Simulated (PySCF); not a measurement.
Zero-point energy (kcal/mol) of eight silicon and germanium compounds: PBE-D3(BJ) beside PBE0-D3(BJ), computed with PySCF for isolated molecules in the bases named; differences from unrounded values. The eight are the first of their class met in an unordered collection, after screening for sound electronic states; none was chosen by its value. Each level has its own optimised geometry.

```csv
molecule,basis,PBE0-D3(BJ)
"CH₃FO₃Si, SMILES O=CO[Si@@H](O)F",def2-SVP,32.65
"GeBr₂, SMILES [Br][Ge][Br] (connectivity only; charge and spin as stated), neutral, multiplicity 1",def2-SVP,0.98
"Si(F)(OH)(SH)2 (FH3OS2Si), SMILES O[Si](F)(S)S",def2-SVP,23.46
"C2H8OSi2, SMILES [SiH3][SiH2]OC=C",def2-SVP,56.07
"Si(H)(Cl)(Br)(vinyl) (C2H4BrClSi), SMILES [SiH](Br)(Cl)C=C",def2-SVP,34.31
"C3H9ClSi2, SMILES Cl[SiH2]/C([SiH3])=C\C",def2-SVP,65.75
"CH11NOSi3, SMILES N[SiH2]OC([SiH3])[SiH3]",def2-SVP,72.27
"CHF₂NO₂Si, SMILES O=C=N[Si](O)(F)F",def2-SVP,22.12
```

**Question.** Estimate the PBE-D3(BJ) values and say how PBE-D3(BJ) differs from PBE0-D3(BJ) over the set. (Estimate from the structure and the level; the computed values follow.)

**Answer.** 
```csv
molecule,PBE-D3(BJ),difference
"CH₃FO₃Si, SMILES O=CO[Si@@H](O)F",31.34,-1.31
"GeBr₂, SMILES [Br][Ge][Br] (connectivity only; charge and spin as stated), neutral, multiplicity 1",0.93,-0.05
"Si(F)(OH)(SH)2 (FH3OS2Si), SMILES O[Si](F)(S)S",22.57,-0.90
"C2H8OSi2, SMILES [SiH3][SiH2]OC=C",54.13,-1.94
"Si(H)(Cl)(Br)(vinyl) (C2H4BrClSi), SMILES [SiH](Br)(Cl)C=C",33.12,-1.19
"C3H9ClSi2, SMILES Cl[SiH2]/C([SiH3])=C\C",63.53,-2.21
"CH11NOSi3, SMILES N[SiH2]OC([SiH3])[SiH3]",69.81,-2.46
"CHF₂NO₂Si, SMILES O=C=N[Si](O)(F)F",21.22,-0.90
```
PBE-D3(BJ) lies below PBE0-D3(BJ) in 8 and above it in 0 of the eight; the mean signed difference is -1.37 and the largest -2.46 kcal/mol.
